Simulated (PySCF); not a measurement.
FH₆NOSi₂. Atoms are numbered in the order given.

```xyz
11

O     -1.8541    -0.7004     1.1381
Si    -0.4076     0.0279     0.8229
F     -0.6747     1.5653     1.2469
N      0.0143    -0.1199    -0.8362
Si     1.5935    -0.3428    -1.5499
H     -1.9682    -1.5938     0.8037
H      0.7265    -0.4683     1.6337
H     -0.7394     0.0842    -1.4906
H      1.5673    -1.4558    -2.5480
H      2.0845     0.8833    -2.2509
H      2.5319    -0.6864    -0.4434
```

Coordinates come from a PBE0-D3(BJ)/def2-SVP optimisation. The structure was generated by enumeration; whether it is a known compound was not checked. Other conformers were not sampled.

The numbers are results of ωB97X/def2-TZVP in PySCF, not measurements.

ESP charges are fitted to the potential on shells at 1.4 to 2.0 van der Waals radii. Atomic charges (e):

```csv
atom,IAO,ESP fit,meta-Löwdin,Löwdin,Mulliken
O1,-0.81,-0.66,-0.76,___,-0.53
Si2,1.51,0.83,1.34,-0.05,0.71
F3,-0.55,-0.28,-0.51,___,-0.32
N4,-0.98,-0.76,-0.83,-0.21,-0.56
Si5,0.81,0.37,0.65,0.19,0.31
H6,0.38,0.42,0.36,___,0.33
H7,-0.19,-0.10,-0.15,-0.04,-0.06
H8,0.27,0.39,0.24,___,0.24
H9,-0.15,-0.08,-0.12,-0.05,-0.05
H10,-0.15,-0.07,-0.12,-0.05,-0.04
H11,-0.14,-0.06,-0.10,-0.04,-0.03
```

Task: Some entries are withheld; supply them. (The exact figures need the calculation; the answer reports its results.)

Result: 
- O1, Löwdin: -0.11
- F3, Löwdin: 0.00
- H6, Löwdin: 0.18
- H8, Löwdin: 0.18

Computed Mayer and Wiberg (Löwdin basis) orders of the bonds:
| bond | Mayer | Wiberg |
|---|---|---|
| O1–Si2 | 1.19 | 1.68 |
| Si2–F3 | 1.10 | 1.69 |
| Si2–N4 | 1.12 | 1.43 |
| N4–Si5 | 1.05 | 1.40 |
| O1–H6 | 0.87 | 1.02 |
| Si2–H7 | 0.96 | 0.91 |
| N4–H8 | 0.89 | 0.88 |
| Si5–H9 | 0.96 | 0.96 |
| Si5–H10 | 0.96 | 0.97 |
| Si5–H11 | 0.96 | 0.95 |
